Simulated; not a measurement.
`C#CB(C)C` + `O=CO` → `CB(C)OC=O` + `C#C`  (ligand exchange at a B–C bond)

Program: an electronic-structure code. Geometries: PBE0-D4/def2-TZVP. ΔE: electronic, gas phase. CCSD(T)/CBS is the MP2 limit (def2-TZVPP, def2-QZVPP) plus CCSD(T) − MP2 in def2-TZVPP, frozen cores. This one scheme is used for every species. DFT in def2-TZVPP. One conformer a species, not always the lowest.

```csv
species,r2SCANh-D4 energy (Eh)
`C#CB(C)C`,-181.38535
`O=CO`,-189.73976
`CB(C)OC=O`,-293.83994
`C#C`,-77.30303
```

(1) Work out ΔE.

Largest T1 diagnostic among the species: 0.016.

Results:

(1) ΔE = (-293.83994) + (-77.30303) − (-181.38535) − (-189.73976) = -0.01786 Eh = -46.9 kJ/mol. CCSD(T)/CBS gives -54.4 kJ/mol.

From PBE to PBE0 (25 % exact exchange), in def2-TZVPP and without D4, ΔE moves by −5.0 kJ/mol. In def2-TZVPP, CCSD(T) changes the Hartree–Fock value by +3.1 kJ/mol (the triples alone add +1.1 kJ/mol) and MP2 changes it by +7.1 kJ/mol.

Wall times of runs on species here: CCSD(T)/def2-QZVPP single point (2 runs), 10 s to 8 min each. They ran on 2 threads of AMD EPYC (where recorded). Some shared hosts; development build.
